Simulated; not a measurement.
Cost and result for the atomization energy of CH6AlClSi, SMILES `[CH3][Al]([SiH3])[Cl]` (10 atoms, 9 bonds).

Z-matrix (Å, degrees):
```
C
Al 1 1.942
H 1 1.095 2 110.6
H 1 1.095 2 110.6 3 -117.8
H 1 1.092 2 112.4 3 121.1
Si 2 2.450 1 124.8 3 58.9
Cl 2 2.111 1 118.4 3 -121.0
H 6 1.492 2 110.4 1 -59.1
H 6 1.488 2 112.9 1 179.9
H 6 1.492 2 110.4 1 58.8
```

The species carries charge 0 and has multiplicity 1. All single points use the PBE0-D4/def2-TZVP geometry. Program: an electronic-structure code. All runs use 2 threads of a server CPU on a shared host. Times are those of one run each, without the atoms' runs, and a repeat can differ threefold. Electronic energies, without spin–orbit coupling; frozen cores. CCSD(T)/CBS adds CCSD(T) − MP2 in def2-TZVPP to the MP2 limit, and its time is that of the two runs behind it. T1 = 0.011. B3LYP takes the VWN-RPA correlation (the form of Gaussian; ORCA's B3LYP/G). HSE06 is the plane-wave form, built on full-range PBE exchange.

CCSD(T)/CBS is a level of theory with its own doubt, some kJ/mol a heavy atom from the limit and from the frozen cores, so smaller differences don't rank the functionals.

| level | functions | wall time |
| --- | --- | --- |
| LDA (SPW92)/def2-TZVPP | 241 | 0.8 s |
| BLYP-D4/def2-TZVPP | 241 | 1.2 s |
| CCSD(T)/def2-SVP | 98 | 1.6 s |
| BHLYP-D4/def2-TZVPP | 241 | 1.9 s |
| HSE06-D4/def2-TZVPP | 241 | 2.1 s |
| r2SCAN-D4/def2-TZVPP (with forces) | 241 | 2.5 s |
| B3LYP-D4/def2-TZVPP (with forces) | 241 | 2.9 s |
| B2PLYP/def2-TZVPP | 241 | 3.1 s |
| PBE-QIDH/def2-TZVPP | 241 | 3.1 s |
| ωB97X-V/def2-TZVPP | 241 | 4.5 s |
| MP2/def2-QZVPP | 447 | 11 s |
| CCSD(T)/def2-TZVPP | 241 | 37 s |
| CCSD(T)/CBS(def2) | – | 47 s |

(1) What atomization energy does each give, and how far from CCSD(T)/CBS? (Best estimate.)

Answers

(1) The program gave:
```csv
level,atomization (kJ/mol),difference from CCSD(T)/CBS,per bond
LDA (SPW92)/def2-TZVPP,3543.2,331.3,36.8
BLYP-D4/def2-TZVPP,3156.3,-55.6,-6.2
CCSD(T)/def2-SVP,3027.8,-184.1,-20.5
BHLYP-D4/def2-TZVPP,3155.9,-56.0,-6.2
HSE06-D4/def2-TZVPP,3190.8,-21.1,-2.4
r2SCAN-D4/def2-TZVPP (with forces),3219.5,7.6,0.8
B3LYP-D4/def2-TZVPP (with forces),3192.7,-19.2,-2.1
B2PLYP/def2-TZVPP,3159.3,-52.6,-5.8
PBE-QIDH/def2-TZVPP,3184.5,-27.4,-3.0
ωB97X-V/def2-TZVPP,3224.6,12.7,1.4
MP2/def2-QZVPP,3187.9,-24.0,-2.7
CCSD(T)/def2-TZVPP,3133.3,-78.6,-8.7
CCSD(T)/CBS(def2),3211.9,0.0,0.0
```

At CCSD(T), def2-SVP lies −184.2 kJ/mol from the extrapolated value and def2-TZVPP −78.6 kJ/mol: correlation converges slowly with the basis, and small sets miss more of it in the bonded molecule than in its fragments. From r2SCAN to r2SCAN0 (25 % exact exchange), in def2-TZVPP and without D4, the atomization energy moves by −25.3 kJ/mol: exact exchange takes away binding that semilocal exchange gives to molecules. Leaving LDA and LC-ωPBE aside and taking each functional with its dispersion term where it has one, the values, not all of them listed here, spread over 91.2 kJ/mol, from revPBE-D4 to B97M-V. LDA lies +362.5 kJ/mol from PBE without D4, its usual overbinding.
